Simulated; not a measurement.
The californium ion Cf36+, 62 electrons, occupied as [Kr] 4d10 4f14 5s2 (the NIST ground configuration). Method: Dirac Kohn-Sham, exchange-only PBE, spin-unpolarised, spherical densities, finite nucleus; Fermi nuclear charge, rms radius 5.84 fm (estimated from 0.836 A^(1/3) + 0.57 fm); computed with a radial shooting solver on a logarithmic mesh with Libxc functionals.

Spin-orbit splittings of the eigenvalues, e(l+1/2) - e(l-1/2), with zeta = 2 splitting/(2l+1) and mean radii in bohr:

| shell | occ. | splitting (eV) | zeta (eV) | <r> j=l-1/2 | <r> j=l+1/2 |
|---|---|---|---|---|---|
| 2p | 6 | 5271 | 3514 | 0.04098 | 0.05206 |
| 3p | 6 | 1240 | 826.3 | 0.1247 | 0.1444 |
| 3d | 10 | ? | ? | 0.1240 | 0.1297 |
| 4p | 6 | 342.1 | 228.1 | 0.2826 | 0.3187 |
| 4d | 10 | 62.65 | 25.06 | 0.3112 | 0.3213 |
| 4f | 14 | 17.77 | 5.078 | 0.3009 | 0.3055 |
| 5p | 0 | 114.3 | 76.21 | 0.5497 | 0.6015 |

Estimate the 3d splitting.

Answer. 242.6 eV (zeta = 97.03 eV).

Time and hardware: the calculation behind this took 0.13 s (wall time) on one thread (processor not recorded).
